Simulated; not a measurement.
**Nudged elastic band run: BClF2H5NO**

input.yaml

```yaml
crystal:
  periodic: [false, false, false]
  atoms:
    - { symbol: B, position_ang: [-0.329841, -1.162299, 0.074936] }
    - { symbol: Cl, position_ang: [1.542001, -1.347938, 0.021153] }
    - { symbol: F, position_ang: [-0.96539, -2.229563, -0.474351] }
    - { symbol: F, position_ang: [-0.763278, -0.820444, 1.325677] }
    - { symbol: H, position_ang: [-0.132206, 0.929976, -0.397865] }
    - { symbol: "N", position_ang: [-0.622245, 0.124319, -0.854493] }
    - { symbol: H, position_ang: [1.582326, 0.923093, 0.680489] }
    - { symbol: O, position_ang: [0.984729, 1.69068, 0.729971] }
    - { symbol: H, position_ang: [-0.254971, -0.009723, -1.796926] }
    - { symbol: H, position_ang: [-1.625606, 0.309568, -0.911795] }
    - { symbol: H, position_ang: [0.58458, 1.59233, 1.603303] }
basis:
  gaussian: { orbitals: def2-SVP }
hamiltonian:
  xc: pbe0
neb:
  order_check: false
  images: 7
  f_tol: 0.05
  max_iterations: 60
  final_atoms:
    - { symbol: B, position_ang: [-0.93367317, -1.1797092, -0.15297276] }
    - { symbol: Cl, position_ang: [2.4916177, -0.93544655, 0.9512313] }
    - { symbol: F, position_ang: [-0.33867066, -2.22154816, -0.69791044] }
    - { symbol: F, position_ang: [-1.40080411, -1.27294929, 1.08198761] }
    - { symbol: H, position_ang: [0.33154378, 1.15727031, -0.11578151] }
    - { symbol: "N", position_ang: [-1.09518789, 0.03059006, -0.8752804] }
    - { symbol: H, position_ang: [1.99964151, 0.26796291, 0.68600306] }
    - { symbol: O, position_ang: [1.04111047, 1.62017432, 0.37195216] }
    - { symbol: H, position_ang: [-0.90945703, 0.03497601, -1.87157627] }
    - { symbol: H, position_ang: [-1.83377161, 0.66974162, -0.6053244] }
    - { symbol: H, position_ang: [0.64775002, 1.82893697, 1.22777065] }
  initial_path:
    images:
      - { positions_ang: [[-0.329841, -1.162299, 0.074936], [1.542001, -1.347938, 0.021153], [-0.96539, -2.229563, -0.474351], [-0.763278, -0.820444, 1.325677], [-0.132206, 0.929976, -0.397865], [-0.622245, 0.124319, -0.854493], [1.582326, 0.923093, 0.680489], [0.984729, 1.69068, 0.729971], [-0.254971, -0.009723, -1.796926], [-1.625606, 0.309568, -0.911795], [0.58458, 1.59233, 1.603303]] }
      - { positions_ang: [[-0.36111085, -1.19623986, 0.07869012], [1.57361282, -1.30583983, 0.1459286], [-0.88260971, -2.26003599, -0.52742371], [-0.84450747, -0.92735258, 1.30732453], [-0.07290023, 0.98005342, -0.35513907], [-0.64599361, 0.15400143, -0.84126501], [1.58768846, 0.83528461, 0.64668005], [0.99413943, 1.6922626, 0.66189243], [-0.30970923, 0.0196772, -1.79070901], [-1.64186373, 0.35708789, -0.86276245], [0.60335311, 1.65110011, 1.53688253]] }
      - { positions_ang: [[-0.3923807, -1.23018073, 0.08244424], [1.60522464, -1.26374167, 0.2707042], [-0.79982942, -2.29050898, -0.58049641], [-0.92573694, -1.03426117, 1.28897206], [-0.01359446, 1.03013084, -0.31241315], [-0.66974222, 0.18368387, -0.82803702], [1.59305093, 0.74747622, 0.61287111], [1.00354986, 1.69384521, 0.59381387], [-0.36444746, 0.04907741, -1.78449203], [-1.65812145, 0.40460778, -0.81372991], [0.62212623, 1.70987022, 1.47046205]] }
      - { positions_ang: [[-0.42365054, -1.26412159, 0.08619836], [1.63683646, -1.2216435, 0.3954798], [-0.71704913, -2.32098197, -0.63356912], [-1.00696642, -1.14116975, 1.27061958], [0.04571131, 1.08020825, -0.26968722], [-0.69349083, 0.2133663, -0.81480903], [1.59841339, 0.65966783, 0.57906216], [1.01296029, 1.69542781, 0.5257353], [-0.41918569, 0.07847761, -1.77827504], [-1.67437918, 0.45212767, -0.76469736], [0.64089934, 1.76864033, 1.40404158]] }
      - { positions_ang: [[-0.45492039, -1.29806245, 0.08995248], [1.66844828, -1.17954534, 0.52025539], [-0.63426884, -2.35145496, -0.68664182], [-1.08819589, -1.24807834, 1.25226711], [0.10501708, 1.13028567, -0.2269613], [-0.71723944, 0.24304874, -0.80158105], [1.60377586, 0.57185944, 0.54525321], [1.02237072, 1.69701041, 0.45765674], [-0.47392392, 0.10787781, -1.77205806], [-1.6906369, 0.49964756, -0.71566481], [0.65967245, 1.82741044, 1.3376211]] }
      - { positions_ang: [[-0.57460859, -1.26847414, 0.02922117], [1.87424063, -1.11852064, 0.62799937], [-0.5603693, -2.31897826, -0.68945897], [-1.16634795, -1.25429608, 1.20969724], [0.16164875, 1.13703183, -0.19916635], [-0.81172655, 0.18993407, -0.82000588], [1.70274227, 0.49588531, 0.58044067], [1.02705566, 1.67780139, 0.43623059], [-0.5828072, 0.08965236, -1.79693761], [-1.72642058, 0.54217108, -0.68807971], [0.65669184, 1.82779208, 1.31015849]] }
      - { positions_ang: [[-0.69429678, -1.23888583, -0.03151014], [2.08003299, -1.05749594, 0.73574335], [-0.48646975, -2.28650156, -0.69227613], [-1.2445, -1.26051382, 1.16712736], [0.21828043, 1.14377799, -0.1713714], [-0.90621367, 0.1368194, -0.83843072], [1.80170868, 0.41991118, 0.61562813], [1.0317406, 1.65859237, 0.41480445], [-0.69169047, 0.07142691, -1.82181717], [-1.76220426, 0.58469459, -0.66049461], [0.65371123, 1.82817371, 1.28269588]] }
      - { positions_ang: [[-0.81398498, -1.20929752, -0.09224145], [2.28582534, -0.99647124, 0.84348732], [-0.41257021, -2.25402486, -0.69509328], [-1.32265206, -1.26673155, 1.12455749], [0.27491211, 1.15052415, -0.14357645], [-1.00070078, 0.08370473, -0.85685556], [1.90067509, 0.34393705, 0.6508156], [1.03642553, 1.63938334, 0.3933783], [-0.80057375, 0.05320146, -1.84669672], [-1.79798793, 0.6272181, -0.63290951], [0.65073063, 1.82855534, 1.25523327]] }
      - { positions_ang: [[-0.93367317, -1.1797092, -0.15297276], [2.4916177, -0.93544655, 0.9512313], [-0.33867066, -2.22154816, -0.69791044], [-1.40080411, -1.27294929, 1.08198761], [0.33154378, 1.15727031, -0.11578151], [-1.09518789, 0.03059006, -0.8752804], [1.99964151, 0.26796291, 0.68600306], [1.04111047, 1.62017432, 0.37195216], [-0.90945703, 0.03497601, -1.87157627], [-1.83377161, 0.66974162, -0.6053244], [0.64775002, 1.82893697, 1.22777065]] }
```

Command:

```bash
$ dft run input.yaml --threads 2 --pin off --max-ram 3072MiB --backend cpu --events-out ev --progress --plain --runs-dir out
```

Output, in part (warnings, iteration lines, the closing report on the highest movable image, with atoms numbered from 0):

```
NEB end point (image 0): max|allowed force component| = 2.470e-2 eV/Å (the criterion of neb.relax_end_points is 1.000e-2)
NEB end point (image 8): max|allowed force component| = 1.545e-2 eV/Å (the criterion of neb.relax_end_points is 1.000e-2)
NEB iter   1: max|band force component| = 4.753e0 eV/Å  barrier→ = 2.0966 eV  barrier← = 1.1289 eV  Δτ_max = 0.2000 Å  (244 SCF iters)
NEB iter   2: max|band force component| = 2.762e0 eV/Å  barrier→ = 1.4628 eV  barrier← = 0.4951 eV  Δτ_max = 0.2000 Å  (216 SCF iters)
NEB iter   3: max|band force component| = 7.176e0 eV/Å  barrier→ = 2.1086 eV  barrier← = 1.1409 eV  Δτ_max = 0.1014 Å  (206 SCF iters)
NEB iter   4: max|band force component| = 8.693e-1 eV/Å  barrier→ = 1.2084 eV  barrier← = 0.2407 eV  Δτ_max = 0.1999 Å  (206 SCF iters)
NEB iter   5: max|band force component| = 5.342e-1 eV/Å  barrier→ = 1.1410 eV  barrier← = 0.1733 eV  Δτ_max = 0.1319 Å  (205 SCF iters)
NEB iter   6: max|band force component| = 3.784e-1 eV/Å  barrier→ = 1.1073 eV  barrier← = 0.1396 eV  CI = image 5  Δτ_max = 0.0505 Å  (210 SCF iters)
NEB iter   7: max|band force component| = 3.084e-1 eV/Å  barrier→ = 1.1105 eV  barrier← = 0.1428 eV  CI = image 5  Δτ_max = 0.0345 Å  (203 SCF iters)
NEB iter   8: max|band force component| = 1.424e-1 eV/Å  barrier→ = 1.1079 eV  barrier← = 0.1402 eV  CI = image 5  Δτ_max = 0.0121 Å  (197 SCF iters)
NEB iter   9: max|band force component| = 5.240e-2 eV/Å  barrier→ = 1.1074 eV  barrier← = 0.1397 eV  CI = image 5  Δτ_max = 0.0096 Å  (179 SCF iters)
NEB iter  10: max|band force component| = 3.751e-2 eV/Å  barrier→ = 1.1073 eV  barrier← = 0.1396 eV  CI = image 5  Δτ_max = 0.0000 Å  (366 SCF iters)
Total energy: -22230.66612970 eV, -816.9619117799 hartree
Atom 0 at    -0.616735    -1.198484    -0.056717 Å, force    -0.001751    -0.017704     0.003098 eV/Å
Atom 1 at     1.700490    -1.025752     0.701912 Å, force    -0.001698    -0.000005    -0.002690 eV/Å
Atom 2 at    -0.431648    -2.293724    -0.788720 Å, force    -0.001871     0.005764     0.006198 eV/Å
Atom 3 at    -1.200478    -1.314830     1.136252 Å, force     0.002446     0.001503    -0.005167 eV/Å
Atom 4 at     0.285738     1.199377    -0.123881 Å, force    -0.004144    -0.004575    -0.002705 eV/Å
Atom 5 at    -0.781611     0.104372    -0.731807 Å, force     0.009527     0.022655    -0.004775 eV/Å
Atom 6 at     1.564985     0.432933     0.590911 Å, force     0.003629    -0.002798    -0.000605 eV/Å
Atom 7 at     1.085571     1.620905     0.356600 Å, force     0.002627    -0.001904     0.008336 eV/Å
Atom 8 at    -0.647093     0.043285    -1.739176 Å, force    -0.001617    -0.002789    -0.001258 eV/Å
Atom 9 at    -1.704986     0.495424    -0.549664 Å, force    -0.005542    -0.007342     0.001993 eV/Å
Atom 10 at     0.745865     1.936494     1.204389 Å, force    -0.001604     0.007194    -0.002424 eV/Å
Dipole moment:    -0.496617     0.921517    -0.183927 e Å
```

It converged. A vibrational analysis at the climbing image gives one clearly imaginary mode, 331i cm⁻¹: a first-order saddle point. The orbitals stay closed-shell, which can raise the energy where a bond breaks towards radicals; this wasn't checked here.

Final band (atoms are numbered from 1 in the order of the input):

```json
{"image": "0", "path coordinate (Å)": "0.00", "energy (eV)": "0.00", "B1–Cl2 (Å)": "1.88", "H5–N6 (Å)": "1.05", "H7–O8 (Å)": "0.97"}
{"image": "1", "path coordinate (Å)": "0.47", "energy (eV)": "0.01", "B1–Cl2 (Å)": "1.88", "H5–N6 (Å)": "1.05", "H7–O8 (Å)": "0.98"}
{"image": "2", "path coordinate (Å)": "0.94", "energy (eV)": "0.03", "B1–Cl2 (Å)": "1.89", "H5–N6 (Å)": "1.05", "H7–O8 (Å)": "0.98"}
{"image": "3", "path coordinate (Å)": "1.41", "energy (eV)": "0.09", "B1–Cl2 (Å)": "1.90", "H5–N6 (Å)": "1.06", "H7–O8 (Å)": "0.98"}
{"image": "4", "path coordinate (Å)": "1.88", "energy (eV)": "0.66", "B1–Cl2 (Å)": "2.09", "H5–N6 (Å)": "1.25", "H7–O8 (Å)": "1.05"}
{"image": "5", "path coordinate (Å)": "2.35", "energy (eV)": "1.11", "B1–Cl2 (Å)": "2.44", "H5–N6 (Å)": "1.65", "H7–O8 (Å)": "1.30"}
{"image": "6", "path coordinate (Å)": "2.79", "energy (eV)": "1.02", "B1–Cl2 (Å)": "2.87", "H5–N6 (Å)": "1.84", "H7–O8 (Å)": "1.56"}
{"image": "7", "path coordinate (Å)": "3.22", "energy (eV)": "0.97", "B1–Cl2 (Å)": "3.28", "H5–N6 (Å)": "1.94", "H7–O8 (Å)": "1.66"}
{"image": "8", "path coordinate (Å)": "3.66", "energy (eV)": "0.97", "B1–Cl2 (Å)": "3.61", "H5–N6 (Å)": "1.97", "H7–O8 (Å)": "1.69"}
```

The run took 2.4 min on 2 threads of AMD EPYC 9R14 (Zen 4), with other jobs on the host, peak memory 0.29 GiB.
